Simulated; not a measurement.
Values are calculated unless marked as measured or tabulated.
Ra III, 86 electrons, occupied as [Rn] (the NIST ground configuration).

Code: a radial shooting solver on a logarithmic mesh with Libxc functionals. Model: non-relativistic Kohn-Sham, exchange-only B88, spin-polarised, spherical densities, point nucleus; relativity is left out, which matters for an element this heavy.

Energy parts (Ry):
part                    energy
total              -46187.7307
kinetic             46187.7307
electron-nucleus  -109588.4815
Hartree             18015.3013
exchange             -802.2813

Orbitals (lengths in bohr, moments of r in powers of bohr; <r^-3> diverges for s and p1/2; r(max) is where P^2 peaks; r(90%) holds 90 % of the orbital's charge):
| orbital | occ. | eigenvalue (Ry) | <r> | r(90%) | r(max) | <r^-3> |
|---|---|---|---|---|---|---|
| 1s | 2 | -6730.971 | 0.01719 | 0.0305 | 0.01141 | - |
| 2s | 2 | -1155.596 | 0.07207 | 0.110 | 0.06183 | - |
| 2p | 6 | -1116.154 | 0.06081 | 0.0980 | 0.04787 | 24480 |
| 3s | 2 | -286.1373 | 0.1802 | 0.262 | 0.1676 | - |
| 3p | 6 | -267.0455 | 0.1710 | 0.254 | 0.1572 | 5480 |
| 3d | 10 | -231.3732 | 0.1485 | 0.229 | 0.1228 | 991.4 |
| 4s | 2 | -69.86547 | 0.3881 | 0.553 | 0.3681 | - |
| 4p | 6 | -61.22164 | 0.3886 | 0.560 | 0.3653 | 1376 |
| 4d | 10 | -45.15801 | 0.3874 | 0.573 | 0.3538 | 226.2 |
| 4f | 14 | -23.06955 | 0.3806 | 0.592 | 0.3043 | 55.90 |
| 5s | 2 | -15.02290 | 0.8206 | 1.16 | 0.7724 | - |
| 5p | 6 | -11.83215 | 0.8626 | 1.23 | 0.8011 | 303.5 |
| 5d | 10 | -6.37025 | 0.9852 | 1.44 | 0.8782 | 39.60 |
| 6s | 2 | -2.83067 | 1.875 | 2.67 | 1.705 | - |
| 6p | 6 | -1.99552 | 2.127 | 3.06 | 1.892 | 45.42 |

The highest occupied level is 6p at -27.150 eV. Summed over all electrons, <r^2> = 61.90 bohr^2, which gives a Langevin (diamagnetic) susceptibility term of -49 x 10^-6 cm^3/mol. The electron density at the nucleus is 4.911e+05 e/bohr^3.

Cost: the run behind this took 0.44 s of wall time on one thread (processor not recorded).
